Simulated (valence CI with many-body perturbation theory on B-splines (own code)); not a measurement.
Ra VI: E2, M1 decay

Level of theory: relativistic CI+MBPT: five valence electrons over a frozen Dirac-Fock core [Xe] 4f14 5d10, a basis of 9 s, 9 p, 8 d, 6 f, 3 g, 1 h functions for each j, with the one-electron correlation potential Σ1, the two-electron term Σ2, the three-electron term Σ3, Breit, model QED; selected CI, second order for the rest, scaled by the run's own slope (own B-spline code, finite nucleus).

With an open or low-lying f shell, different configurations can be misplaced against each other by up to about 5,000 cm⁻¹. No measured levels were compared; by estimate levels hold to about 250 cm⁻¹ or 0.2 % of their energy and the worst to 1 %, as in measured heavy ions of charge 2 to 7; those with d or f electrons hold less well. Core correlation moves these levels by up to 11000 cm⁻¹, and in measured spectra 5 to 20 % of such shifts remained as error; rates that hang on mixing are uncertain with them. Among the levels kept, up to 520 cm⁻¹ of a level comes from second order outside the variational space, and about a tenth of that is noise between levels of different J, which matters for small intervals.

Lines 1 to 36 of 36 in falling wavelength, among levels below 31.270 eV, chosen from the decays that carry over 1 % of a level's rate. Wavelengths and rates use the calculated energies, so an error of 400 cm⁻¹ moves a line at 230.4 nm by 0.92 % and its rate by three times that or more. Electric multipoles are in the length gauge, E1 and E2 with the static RPA response of the core. S is in atomic units (e²a₀⁴ for E2 and M2, e²a₀⁶ for E3), for M1 in squared Bohr magnetons. Weak lines are less certain than strong ones. Lines between different terms over intervals too small for the method are left out, as are lines whose strength nearly cancels.

Levels are named by their leading jj configuration (3d3/2^4 stands for four electrons in 3d with j = 3/2), which in mixed levels can hold well under half, so a name can repeat and another be missing. Letters in brackets count levels of one name in rising energy.

```
λ vac (nm)                               Upper                               Lower  Type   A (s⁻¹)  S (a.u.)
      1242     (5f7/2 6s^2 6p1/2 6p3/2) J=11/2  (5f7/2 6s^2 6p1/2 6p3/2) J=9/2 [a]    M1  8.09e+00  6.90e+00
     230.4  (5f7/2 6s^2 6p1/2 6p3/2) J=9/2 [a]          (5f7/2 6s^2 6p1/2^2) J=7/2    M1  1.08e+03  4.87e+00
     225.3  (5f5/2 6s^2 6p1/2 6p3/2) J=7/2 [a]          (5f5/2 6s^2 6p1/2^2) J=5/2    M1  6.02e+02  2.04e+00
     218.0  (5f7/2 6s^2 6p1/2 6p3/2) J=9/2 [b]          (5f7/2 6s^2 6p1/2^2) J=7/2    M1  1.96e+02  7.53e-01
     218.0  (5f7/2 6s^2 6p1/2 6p3/2) J=9/2 [b]          (5f7/2 6s^2 6p1/2^2) J=7/2    E2  1.81e+01  7.95e+00
     211.8          (6s^2 6p1/2 6p3/2^2) J=3/2          (6s^2 6p1/2^2 6p3/2) J=3/2    M1  2.21e+03  3.12e+00
     211.8          (6s^2 6p1/2 6p3/2^2) J=3/2          (6s^2 6p1/2^2 6p3/2) J=3/2    E2  2.88e+01  4.38e+00
     205.9                (6s^2 6p3/2^3) J=3/2          (6s^2 6p1/2 6p3/2^2) J=1/2    M1  5.77e+02  7.47e-01
     200.9  (5f5/2 6s^2 6p1/2 6p3/2) J=3/2 [a]          (5f5/2 6s^2 6p1/2^2) J=5/2    M1  1.46e+03  1.75e+00
     194.3     (5f7/2 6s^2 6p1/2 6p3/2) J=11/2          (5f7/2 6s^2 6p1/2^2) J=7/2    E2  6.28e+01  1.87e+01
     192.8  (5f7/2 6s^2 6p1/2 6p3/2) J=9/2 [b]          (5f5/2 6s^2 6p1/2^2) J=5/2    E2  3.35e+01  7.97e+00
     181.5          (6s^2 6p1/2 6p3/2^2) J=5/2          (6s^2 6p1/2^2 6p3/2) J=3/2    M1  4.14e+02  5.50e-01
     181.5          (6s^2 6p1/2 6p3/2^2) J=5/2          (6s^2 6p1/2^2 6p3/2) J=3/2    E2  1.44e+02  1.52e+01
     165.9                (6s^2 6p3/2^3) J=3/2          (6s^2 6p1/2 6p3/2^2) J=5/2    M1  9.68e+02  6.55e-01
     165.9                (6s^2 6p3/2^3) J=3/2          (6s^2 6p1/2 6p3/2^2) J=5/2    E2  4.70e+02  2.11e+01
     149.6          (6s^2 6p1/2 6p3/2^2) J=1/2          (6s^2 6p1/2^2 6p3/2) J=3/2    M1  2.14e+03  5.31e-01
     149.6          (6s^2 6p1/2 6p3/2^2) J=1/2          (6s^2 6p1/2^2 6p3/2) J=3/2    E2  2.44e+02  3.27e+00
     146.7                (6s^2 6p3/2^3) J=3/2          (6s^2 6p1/2 6p3/2^2) J=3/2    M1  4.40e+03  2.06e+00
     146.7                (6s^2 6p3/2^3) J=3/2          (6s^2 6p1/2 6p3/2^2) J=3/2    E2  1.41e+02  3.41e+00
     86.66                (6s^2 6p3/2^3) J=3/2          (6s^2 6p1/2^2 6p3/2) J=3/2    E2  8.99e+01  1.57e-01
     68.97  (5f7/2 6s^2 6p1/2 6p3/2) J=9/2 [a]          (6s^2 6p1/2 6p3/2^2) J=5/2    E2  1.43e+03  2.00e+00
     67.81  (5f7/2 6s^2 6p1/2 6p3/2) J=9/2 [b]          (6s^2 6p1/2 6p3/2^2) J=5/2    E2  5.46e+02  6.99e-01
     66.36          (5f5/2 6s^2 6p1/2^2) J=5/2          (6s^2 6p1/2^2 6p3/2) J=3/2    E2  7.12e+03  4.91e+00
     65.39  (5f7/2 6s^2 6p1/2 6p3/2) J=5/2 [b]          (6s^2 6p1/2 6p3/2^2) J=1/2    E2  2.17e+04  1.39e+01
     65.24  (5f5/2 6s^2 6p1/2 6p3/2) J=3/2 [a]          (6s^2 6p1/2 6p3/2^2) J=3/2    E2  4.39e+03  1.85e+00
     63.83  (5f7/2 6s^2 6p1/2 6p3/2) J=5/2 [a]          (6s^2 6p1/2 6p3/2^2) J=3/2    E2  2.25e+04  1.28e+01
     63.82          (5f7/2 6s^2 6p1/2^2) J=7/2          (6s^2 6p1/2^2 6p3/2) J=3/2    E2  2.19e+04  1.66e+01
     62.39  (5f7/2 6s^2 6p1/2 6p3/2) J=9/2 [c]          (6s^2 6p1/2 6p3/2^2) J=5/2    E2  3.41e+04  2.88e+01
     59.19  (5f5/2 6s^2 6p1/2 6p3/2) J=7/2 [b]          (6s^2 6p1/2 6p3/2^2) J=3/2    E2  3.56e+04  1.85e+01
     51.26  (5f5/2 6s^2 6p1/2 6p3/2) J=7/2 [a]          (6s^2 6p1/2^2 6p3/2) J=3/2    E2  1.56e+03  3.94e-01
     50.90  (5f5/2 6s^2 6p1/2 6p3/2) J=5/2 [a]          (6s^2 6p1/2^2 6p3/2) J=3/2    E2  2.35e+04  4.30e+00
     49.88  (5f5/2 6s^2 6p1/2 6p3/2) J=3/2 [a]          (6s^2 6p1/2^2 6p3/2) J=3/2    E2  8.28e+03  9.13e-01
     47.95  (5f5/2 6s^2 6p1/2 6p3/2) J=5/2 [b]          (6s^2 6p1/2^2 6p3/2) J=3/2    E2  7.72e+04  1.05e+01
     47.26  (5f5/2 6s^2 6p1/2 6p3/2) J=3/2 [b]          (6s^2 6p1/2^2 6p3/2) J=3/2    E2  9.30e+04  7.83e+00
     46.81      (5f5/2 6s^2 6p1/2 6p3/2) J=1/2          (6s^2 6p1/2^2 6p3/2) J=3/2    E2  1.13e+05  4.53e+00
     46.27  (5f5/2 6s^2 6p1/2 6p3/2) J=7/2 [b]          (6s^2 6p1/2^2 6p3/2) J=3/2    E2  7.62e+04  1.15e+01
```

Cost: the run behind this took 14 min (wall time) on one thread of Intel Xeon at 2.3 GHz. The host was shared with other jobs, which can slow a run.
